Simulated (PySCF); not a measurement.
From results back to the method.

Cu(IH)F, C3H4CuFN2 (singlet state).
SMILES: `[F][Cu]<-[c-]1[nH]cc[nH+]1`

The closed-shell ground state was solved 3 times with PySCF (density fitting, gas phase), always in the pcSseg-1 (pcSseg-2 on Cu) basis (195 functions), with these functionals: B3LYP, PBE and PBE0. Isolated species at its PBE0-D3(BJ)/def2-SVP geometry, gas phase.

| row | total energy (Eh) | HOMO (eV) | LUMO (eV) | dipole (D) |
| --- | --- | --- | --- | --- |
| P | -1966.0614 | -4.58 | -1.26 | 9.26 |
| Q | -1966.0451 | -5.96 | -0.35 | 9.99 |
| R | -1966.7046 | -5.77 | -0.56 | 9.89 |

**Question.** Which functional belongs to which row?

**Answer.** P = PBE, Q = PBE0, R = B3LYP. By rising HOMO–LUMO gap: PBE (GGA) 3.32 eV; B3LYP (global hybrid, 20 % exact exchange) 5.21 eV; PBE0 (global hybrid, 25 % exact exchange) 5.61 eV. Total energies of different functionals aren't bounds to one another; each is stationary for its own functional.

Timing: 3 timed runs behind this (inputs of 11 atoms) needed 56 to 95 s of wall time each, on one thread of Intel Xeon at 2.5 GHz. The hosts were shared, so the times are rough.
